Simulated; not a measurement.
Reaction (redistribution): `F[CH2][ZnH]` + `CB[SiH2][AlH2]` → `[AlH2][SiH2][ZnH]` + `CBCF`

Gas-phase electronic energies from the program, PBE0-D4/def2-TZVP geometries. CCSD(T)/CBS is the MP2 limit (def2-TZVPP, def2-QZVPP) plus CCSD(T) − MP2 in def2-TZVPP, frozen cores. Functionals use def2-TZVPP. Scalar relativity is left out up to krypton. Each species was taken in one conformer, which may not be the lowest.

```tsv
level	ΔE (kJ/mol)
LC-ωPBE	-87.1
CCSD/def2-TZVPP	-86.7
```

**Question.** What does CCSD(T)/CBS give? (Best estimate.)

**Answer.** Computed: -85.1 kJ/mol. The listed levels differ from it by -2.0, -1.6 kJ/mol.

Largest T1 diagnostic among the species: 0.015.

From r2SCAN to r2SCAN0 (25 % exact exchange), in def2-TZVPP and without D4, ΔE moves by −6.2 kJ/mol. Leaving LDA and LC-ωPBE aside and taking each functional with its dispersion term where it has one, the values, not all of them listed here, spread over 14.6 kJ/mol, from BHLYP-D4 to BLYP-D4. LDA lies −3.2 kJ/mol from PBE without D4. In def2-TZVPP, CCSD(T) changes the Hartree–Fock value by +18.4 kJ/mol (the triples alone add +2.5 kJ/mol) and MP2 changes it by +18.2 kJ/mol.

CCSD(T)/CBS has its own doubt, a few kJ/mol, so smaller differences from it don't rank the levels.

Wall times of runs on species here (6 to 12 atoms): BLYP-D4/def2-TZVPP single point (4 runs), 1.2 to 4 s each on 2 to 4 threads; CCSD(T)/def2-TZVPP single point (2 runs), 57 s to 11 min each on 2 threads. They ran on various AMD EPYC, Arm Neoverse and Intel Xeon processors. The hosts were shared with other jobs. The program was a development build.
